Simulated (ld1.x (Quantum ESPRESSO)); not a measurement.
## plutonium: RRKJ pseudisation with PBE, scalar-relativistic reference atom.

ld1.x (Quantum ESPRESSO) 7.5 was run on this input:

```
&input
   title='Pu', zed=94., rel=1, dft='PBE', iswitch=3,
   config='[Rn] 5f6 6d0 7s2 7p0',
   nld=4, rlderiv=3.35, eminld=-4.0, emaxld=5.0, deld=0.02
 /
 &inputp
   pseudotype=2, tm=.false., lloc=2,
   nlcc=.true., rcore=0.80,
   file_pseudopw='Pu.UPF', file_wfcaegen='ae.wfc', file_wfcncgen='nc.wfc', file_beta='beta', file_chi='chi'
 /
4
7S  1  0   2.00   0.00  2.90  2.90  0.0
6P  2  1   6.00   0.00  3.10  3.10  0.0
5F  4  3   6.00   0.00  1.75  1.75  0.0
6D  3  2   0.00   0.00  2.60  2.60  0.0
 &test
   configts(1)='5f6 6p6 6d0 7s2 7p0'
 /
```

Command:

```bash
ld1.x < Pu.in > Pu.out
```

Resulting log (shortened: banner, matrices, multipoles, cross overlaps and the repeated all-electron block are left out):

```
[... start of the log left out ...]
     s(5S/5S) =  1.000000  <r> =   0.6390  <r2> =    0.4562  r(max) =   0.6106
     s(5P/5P) =  1.000000  <r> =   0.7210  <r2> =    0.5832  r(max) =   0.6748
     s(4D/4D) =  1.000000  <r> =   0.3462  <r2> =    0.1378  r(max) =   0.3188
     s(6S/6S) =  1.000000  <r> =   1.4161  <r2> =    2.2420  r(max) =   1.2927
     s(5D/5D) =  1.000000  <r> =   0.8433  <r2> =    0.8077  r(max) =   0.7647
     s(4F/4F) =  1.000000  <r> =   0.3404  <r2> =    0.1354  r(max) =   0.2744
     s(6P/6P) =  1.000000  <r> =   1.7778  <r2> =    3.5692  r(max) =   1.5593
     s(5F/5F) =  1.000000  <r> =   1.4415  <r2> =    2.7274  r(max) =   0.9942
     s(6D/6D) =  1.000000  <r> =   3.6985  <r2> =   17.0646  r(max) =   2.4762
     s(7S/7S) =  1.000000  <r> =   4.1282  <r2> =   19.3627  r(max) =   3.4702
     s(7P/7P) =  1.000000  <r> =   6.4199  <r2> =   47.5870  r(max) =   5.1769

     ------------------------ End of All-electron run ------------------------

     --------------------- Generating NC pseudopotential ---------------------

      Generating local pot.: lloc=2, matching radius rcloc =   2.6000

      Computing core charge for nlcc:

       r > 0.80 : true rho core
       r < 0.80 : rho core = a sin(br)/r    a=  56.78  b=   3.02

      Integrated core pseudo-charge :  25.23
     Message from routine compute phi:
     negative determinant

      ld=   0.327763 f2ae -0.365444 faenor  0.180907
           0        1294        1293   100.15362105061992

 %%%%%%%%%%%%%%%%%%%%%%%%%%%%%%%%%%%%%%%%%%%%%%%%%%%%%%%%%%%%%%%%%%%%%%%%%%%%%%
     Error in routine compute_chi (1):
     n is too large
 %%%%%%%%%%%%%%%%%%%%%%%%%%%%%%%%%%%%%%%%%%%%%%%%%%%%%%%%%%%%%%%%%%%%%%%%%%%%%%

     stopping ...
```

The run stopped because the Bessel-function wave could not be built (negative determinant in compute_phi), and the routine for χ then failed on it.

The run took about 0.35 s on one core of a shared server CPU.
